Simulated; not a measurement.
Species: the radon ion Rn3+. Configuration: [Hg] 6p3.

All-electron calculation, scalar-relativistic Kohn-Sham, r2SCAN, spin-unpolarised, spherical densities, finite nucleus; meta-GGA in the generalised Kohn-Sham scheme; Fermi nuclear charge, rms radius 5.6915 fm. Program: a radial shooting solver on a logarithmic mesh with Libxc functionals.

Energy parts (eV):
total: -640771.15
kinetic: 734303.49
electron-nucleus: -1604610.87
Hartree: 240938.88
exchange-correlation: -11402.65

Orbitals (lengths in bohr, moments of r in powers of bohr; <r^-3> diverges for s and p1/2; r(90%) holds 90 % of the orbital's charge):
| orbital | occ. | eigenvalue (eV) | <r^2> | r(90%) | <r^-3> |
|---|---|---|---|---|---|
| 1s | 2 | -98700.92 | 0.0003154 | 0.0277 | - |
| 2s | 2 | -18032.57 | 0.004752 | 0.0985 | - |
| 2p | 6 | -15297.75 | 0.004120 | 0.0948 | 35860 |
| 3s | 2 | -4459.594 | 0.03043 | 0.239 | - |
| 3p | 6 | -3683.174 | 0.03193 | 0.248 | 8493 |
| 3d | 10 | -2936.452 | 0.02653 | 0.233 | 994.6 |
| 4s | 2 | -1095.069 | 0.1434 | 0.510 | - |
| 4p | 6 | -839.8340 | 0.1650 | 0.551 | 2144 |
| 4d | 10 | -557.6215 | 0.1830 | 0.591 | 225.4 |
| 4f | 14 | -250.5991 | 0.1963 | 0.638 | 47.91 |
| 5s | 2 | -236.5244 | 0.6647 | 1.09 | - |
| 5p | 6 | -162.0952 | 0.8525 | 1.25 | 442.1 |
| 5d | 10 | -78.5432 | 1.306 | 1.58 | 34.82 |
| 6s | 2 | -51.5407 | 3.559 | 2.55 | - |
| 6p | 3 | -34.7675 | 5.183 | 3.08 | 66.13 |

The highest occupied level is 6p at -34.768 eV. Summed over all electrons, <r^2> = 48.58 bohr^2, which gives a Langevin (diamagnetic) susceptibility term of -38.5 x 10^-6 cm^3/mol. The electron density at the nucleus is 4.092e+06 e/bohr^3 (large components only). For comparison, the ionisation energy in NIST's Atomic Spectra Database is 37 eV (theoretical). In exact Kohn-Sham theory the highest level is minus the ionisation energy, but local and semilocal functionals leave it too shallow, through self-interaction and a potential that decays too fast; potentials with the right tail come closer. The density falls to 0.001 e/bohr^3 at r = 3.77 bohr.

Beside tabulated values, note that spin-unpolarised runs miss the spin-polarisation part of the exchange energy of open shells, and scalar-relativistic runs lack spin-orbit coupling.

The run behind this took 0.22 s of wall time on one thread (processor not recorded).
